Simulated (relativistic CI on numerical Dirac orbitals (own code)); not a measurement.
Calculated levels, Bk VI

Calculated at this level of theory: Dirac-Coulomb-Breit CI, separate exchange-only KLI orbitals for each configuration, QED by a radiative potential, valence Slater integrals scaled by 0.85 (own radial code, finite nucleus).

CI space (outside the closed core [Rn]): 5f6.

The lowest level is 5f6 5D_0, with 42 % of that term; Hund's rules for 5f6 give 7F with J = 0, of which the calculation keeps J, while another term leads.

| No. | Configuration | Term | J | E (cm⁻¹) | % | Next component (%) | Landé g | jj configuration (%) |
| --- | --- | --- | --- | --- | --- | --- | --- | --- |
| 1 | 5f6 | 5D | 0 | 0.0 | 42 | 39 7F |  | 5f5/2^6 (70) |
| 2 | 5f6 | 7F | 1 | 4592.8 | 60 | 34 5D | 1.497 | 5f5/2^5 5f7/2 (74) |
| 3 | 5f6 | 7F | 2 | 8681.3 | 75 | 20 5D | 1.478 | 5f5/2^4 5f7/2^2 (59) |
| 4 | 5f6 | 7F | 3 | 12024.9 | 82 | 9 5D | 1.465 | 5f5/2^4 5f7/2^2 (44) |
| 5 | 5f6 | 7F | 4 | 14776.7 | 81 | 7 5G | 1.454 | 5f5/2^4 5f7/2^2 (38) |
| 6 | 5f6 | 7F | 5 | 16908.2 | 74 | 15 5G | 1.439 | 5f5/2^4 5f7/2^2 (37) |
| 7 | 5f6 | 7F | 0 | 17358.9 | 51 | 33 3P |  | 5f5/2^4 5f7/2^2 (48) |
| 8 | 5f6 | 7F | 6 | 17835.4 | 55 | 28 5G | 1.383 | 5f5/2^5 5f7/2 (31) |
| 9 | 5f6 | 5D | 1 | 23949.5 | 42 | 32 7F | 1.434 | 5f5/2^4 5f7/2^2 (34) |
| 10 | 5f6 | 5L | 6 | 25123.4 | 36 | 25 3K | 0.931 | 5f5/2^5 5f7/2 (52) |
| 11 | 5f6 | 5G | 2 | 29379.2 | 37 | 32 3F | 0.704 | 5f5/2^5 5f7/2 (46) |
| 12 | 5f6 | 5D | 2 | 29920.0 | 64 | 13 7F | 1.390 | 5f5/2^4 5f7/2^2 (51) |
| 13 | 5f6 | 5H | 3 | 30699.8 | 30 | 24 5G | 0.842 | 5f5/2^5 5f7/2 (46) |
| 14 | 5f6 | 5L | 7 | 31137.2 | 58 | 19 3K | 0.985 | 5f5/2^4 5f7/2^2 (83) |
| 15 | 5f6 | 5H | 5 | 31524.5 | 24 | 14 3H | 1.049 | 5f5/2^4 5f7/2^2 (51) |
| 16 | 5f6 | 5H | 4 | 32203.4 | 30 | 21 5G | 0.965 | 5f5/2^5 5f7/2 (33) |
| 17 | 5f6 | 5L | 6 | 33143.2 | 29 | 17 5H | 1.085 | 5f5/2^4 5f7/2^2 (43) |
| 18 | 5f6 | 5D | 3 | 34643.5 | 47 | 23 5F | 1.286 | 5f5/2^4 5f7/2^2 (47) |
| 19 | 5f6 | 5L | 8 | 34805.1 | 65 | 10 3K | 1.049 | 5f5/2^4 5f7/2^2 (54) |
| 20 | 5f6 | 5L | 10 | 36013.4 | 46 | 31 3M | 1.116 | 5f5/2^4 5f7/2^2 (74) |
| 21 | 5f6 | 5G | 4 | 36527.1 | 29 | 21 5F | 1.149 | 5f5/2^4 5f7/2^2 (35) |
| 22 | 5f6 | 5L | 9 | 37044.6 | 68 | 17 3M | 1.108 | 5f5/2^3 5f7/2^3 (47) |
| 23 | 5f6 | 5G | 2 | 37783.6 | 32 | 16 3D | 1.062 | 5f5/2^4 5f7/2^2 (45) |
| 24 | 5f6 | 5G | 5 | 37894.6 | 18 | 16 5K | 1.061 | 5f5/2^4 5f7/2^2 (36) |
| 25 | 5f6 | 5D | 0 | 37921.6 | 56 | 22 3P |  | 5f5/2^3 5f7/2^3 (47) |
| 26 | 5f6 | 5H | 7 | 38646.4 | 39 | 25 5I | 1.152 | 5f5/2^3 5f7/2^3 (66) |
| 27 | 5f6 | 5G | 3 | 38737.9 | 43 | 24 5D | 1.127 | 5f5/2^3 5f7/2^3 (45) |
| 28 | 5f6 | 5I | 4 | 39861.7 | 25 | 21 3H | 0.910 | 5f5/2^4 5f7/2^2 (65) |
| 29 | 5f6 | 5H | 3 | 39972.0 | 36 | 12 5G | 0.939 | 5f5/2^3 5f7/2^3 (50) |
| 30 | 5f6 | 5K | 6 | 40207.3 | 20 | 20 5I | 1.104 | 5f5/2^4 5f7/2^2 (56) |
| 31 | 5f6 | 5I | 5 | 40537.1 | 38 | 23 5G | 1.056 | 5f5/2^4 5f7/2^2 (57) |
| 32 | 5f6 | 5G | 4 | 40653.6 | 33 | 19 3G | 1.033 | 5f5/2^4 5f7/2^2 (56) |
| 33 | 5f6 | 5K | 5 | 41076.6 | 31 | 17 5H | 1.011 | 5f5/2^4 5f7/2^2 (59) |
| 34 | 5f6 | 5F | 1 | 41462.0 | 62 | 21 3D | 0.369 | 5f5/2^3 5f7/2^3 (50) |
| 35 | 5f6 | 5I | 8 | 43355.5 | 28 | 26 3K | 1.104 | 5f5/2^4 5f7/2^2 (48) |
| 36 | 5f6 | 5D | 4 | 43521.0 | 40 | 26 3F | 1.238 | 5f5/2^3 5f7/2^3 (53) |
| 37 | 5f6 | 5H | 6 | 43560.2 | 24 | 23 5I | 1.092 | 5f5/2^4 5f7/2^2 (57) |
| 38 | 5f6 | 5G | 2 | 43861.4 | 47 | 22 5F | 0.762 | 5f5/2^4 5f7/2^2 (50) |
| 39 | 5f6 | 5I | 8 | 44580.5 | 30 | 27 5K | 1.117 | 5f5/2^4 5f7/2^2 (50) |
| 40 | 5f6 | 3O | 10 | 44605.7 | 48 | 30 5L | 1.015 | 5f5/2^3 5f7/2^3 (71) |
| 41 | 5f6 | 5K | 7 | 44611.0 | 34 | 19 3K | 1.093 | 5f5/2^4 5f7/2^2 (50) |
| 42 | 5f6 | 5K | 6 | 44763.8 | 37 | 18 3I | 1.011 | 5f5/2^3 5f7/2^3 (45) |
| 43 | 5f6 | 5G | 3 | 45419.8 | 32 | 23 5H | 1.004 | 5f5/2^4 5f7/2^2 (44) |
| 44 | 5f6 | 5H | 5 | 45524.4 | 40 | 26 3H | 1.061 | 5f5/2^3 5f7/2^3 (69) |
| 45 | 5f6 | 5P | 2 | 45736.8 | 24 | 24 5G | 1.117 | 5f5/2^4 5f7/2^2 (57) |

Energies count from the lowest computed level. Filled j subshells are mostly left out of the jj labels.

The mean weight of the leading LS term, summed over parents, in these 45 levels is 43 %, and that of the leading jj configuration (from the same eigenvectors) 52 %.

One configuration and one scale for all Slater integrals: terms of lower spin can come out thousands of cm⁻¹ low, and their order can be wrong.

LS names give the leading component of a level, which can be under half, so a name can repeat, a term be missing and a line seem to break the LS rules.

Timing: the run behind this took 0.19 s (wall time) on one thread (processor not recorded).
